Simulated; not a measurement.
The numbers below are computed, except where a source is named.
N II, 6 electrons, occupied as [He] 2s1 2p2 3s1 (not the ground configuration). Level of theory: Dirac Kohn-Sham, BLYP, spin-unpolarised, spherical densities, finite nucleus; open shells fill j = l - 1/2 first; Fermi nuclear charge, rms radius 2.5582 fm (a radial shooting solver on a logarithmic mesh with Libxc functionals).

Normalised radial functions P(r) = r R(r) (large component), r in bohr:

r           3s1/2    3p1/2
0.007187   0.0221   0.0002
0.0103     0.0309   0.0005
0.01476    0.0429   0.0009
0.02116    0.0587   0.0019
0.03058    0.0791   0.0038
0.04383    0.1027   0.0075
0.06282    0.1274   0.0143
0.09004    0.1470   0.0268
0.1291     0.1507   0.0485
0.185      0.1226   0.0834
0.2651     0.0474   0.1341
0.3831    -0.0796   0.1976
0.5491    -0.2189   0.2515
0.787     -0.2921   0.2574
1.128     -0.1992   0.1627
1.617      0.0843  -0.0540
2.318      0.4213  -0.3298
3.322      0.5755  -0.5155
4.799      0.4272  -0.4659
6.879      0.1677  -0.2397
9.86       0.0293  -0.0611
14.13      0.0017  -0.0062

3s1/2: eigenvalue -8.379 eV, 2 radial nodes at r = 0.309, 1.48 bohr, <r> = 3.77 bohr, 90 % of the charge inside 5.58 bohr. 3p1/2 (empty): eigenvalue -6.169 eV, 1 radial node at r = 1.50 bohr, <r> = 4.25 bohr, 90 % of the charge inside 6.38 bohr.

Cost: the run behind this took 0.06 s on one thread (processor not recorded).
